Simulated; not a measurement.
WCp(NO)2(CN) (C6H5N3O2W). The state is a singlet with charge 0. Geometry r2SCAN-D4/def2-SVP, basis def2-TZVP.

```csv
run,HOMO (eV),LUMO (eV)
A,-6.44,-3.89
B,-6.02,-4.20
C,-6.91,-3.41
D,-6.08,-4.51
E,-9.29,-1.34
F,-5.83,-4.22
```

In the def2 sets W takes a core potential; there is no spin–orbit coupling. LC-ωPBE has ω = 0.4 bohr⁻¹. Single mean-field runs in def2-TZVP are fitted with def2-universal-jkfit.

Problem. The runs used LC-ωPBE, LDA (SPW92), PBE, PBE0, r2SCAN, r2SCANh. Estimate which is which.

Solution. A r2SCANh (10 % exact exchange); B r2SCAN (0 % exact exchange); C PBE0 (25 % exact exchange); D LDA (SPW92) (0 % exact exchange); E LC-ωPBE (range-separated); F PBE (0 % exact exchange). Exact exchange lowers occupied and raises empty levels; among semilocal functionals meta-GGAs tend to open the gap a little, and such runs are hard to tell apart. The gap grows from 1.57 eV (LDA (SPW92)) to 7.95 eV (LC-ωPBE). The restricted singlet is unstable towards broken spin symmetry in Hartree–Fock (as tested in another run); at r2SCANh-D4/def2-TZVP, r2SCAN-D4/def2-TZVP, PBE0-D4/def2-TZVP, LDA (SPW92)/def2-TZVP and others this wasn't settled.

Run times: 6 timed runs behind this (inputs of 17 atoms) took 2.2 to 3 s of wall time each (median 2.8 s), on one NVIDIA H100 GPU, with 2 threads of AMD EPYC 7R13. The hosts and some GPUs were shared with other jobs. The program was a development build.
